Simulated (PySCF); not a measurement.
Correlation energy of Th⁸¹⁺ (thorium, charge +81)

[He] 2s2 2p5, 2P determinant. All numbers are calculated (PySCF 2.14, scalar relativity by spin-free X2C-1e, in an uncontracted even-tempered set (18 s from 66 bohr⁻², ratio 2.2; 13 p from 86 bohr⁻², ratio 2.2; 5 d from 330 bohr⁻², ratio 2.4; 5 f from 500 bohr⁻², ratio 2.4; 4 g from 750 bohr⁻², ratio 2.4)). Frozen: nothing; 9 electrons correlated; the 8 highest virtual orbitals of each spin left out.

```csv
level,correlation energy (mhartree)
CCSD,-442.72
(T),-0.03
CCSD(T),-442.75
```

Diagnostics: T1 = 1.5e-05, D1 = 0.0000, largest double amplitude 0.003.

Task: Is a single reference adequate?

Result: Yes, within this model without spin-orbit coupling: T1 lies below 0.03 and no double amplitude reaches 0.07.

At this charge the one-electron X2C treatment keeps the bare 1/r₁₂, with no two-electron picture change or Breit term. That inflates the 1s pair energies well beyond their four-component values; and a scalar Hamiltonian misses the large spin-orbit splitting of the p shells, which matters for ns² → np² pairs.

Timing: the PySCF run behind this took 2 min on 2 threads of Arm Neoverse V2. The host was shared with other jobs. Work shared with other runs, such as the integrals, isn't counted.
